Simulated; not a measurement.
One change: `C=C(F)C(F)(F)F` becomes `FC(F)(F)F`.

PBE0-D4/def2-TZVP geometries, multiplicity 1.

```tsv
property	`C=C(F)C(F)(F)F`
HOMO energy (PBE/def2-TZVPP) / eV	-7.22
LUMO energy (ωB97M-V/def2-TZVPP) / eV	1.49
size of the dipole moment (ωB97M-V/def2-TZVPP) / D	2.10
HOMO–LUMO gap (B3LYP/def2-TZVPP) / eV	7.34
LUMO energy (PBE/def2-TZVPP) / eV	-1.72
LUMO energy (B3LYP/def2-TZVPP) / eV	-0.99
```

What does the change do to each property? (Best estimate.)

The program gave:
```csv
property,`FC(F)(F)F`,shift
HOMO energy (PBE/def2-TZVPP) / eV,-10.32,-3.10
LUMO energy (ωB97M-V/def2-TZVPP) / eV,4.31,2.82
size of the dipole moment (ωB97M-V/def2-TZVPP) / D,0.00,-2.10
HOMO–LUMO gap (B3LYP/def2-TZVPP) / eV,14.56,7.22
LUMO energy (PBE/def2-TZVPP) / eV,1.74,3.46
LUMO energy (B3LYP/def2-TZVPP) / eV,2.27,3.26
```

With PBE0 the HOMO falls by 4.06 eV and the LUMO rises by 3.48 eV, so the gap widens by about 7.54 eV. PBE moves the HOMO by -3.10 eV and ωB97M-V by -4.30 eV. The zero-point energy changes by -85.5 kJ/mol with -12 modes.

B3LYP here is the variant with VWN-RPA as its local correlation; programs differ in this.

Positive LUMOs are unbound, so they and the gaps depend on the basis.

Wall-clock times of runs on species here (5 to 9 atoms): PBE0-D4/def2-TZVPP single point (2 runs), 2 to 2.5 s each; B97M-V/def2-TZVPP single point (2 runs), 3.4 to 6 s each; PBE0-D4/def2-TZVP relaxation (2 runs), 15 to 22 s each; PBE0-D4/def2-TZVP vibrational analysis (2 runs), 22 s to 1.9 min each. They ran on 2 to 4 threads (processor not recorded). The program was a development build.
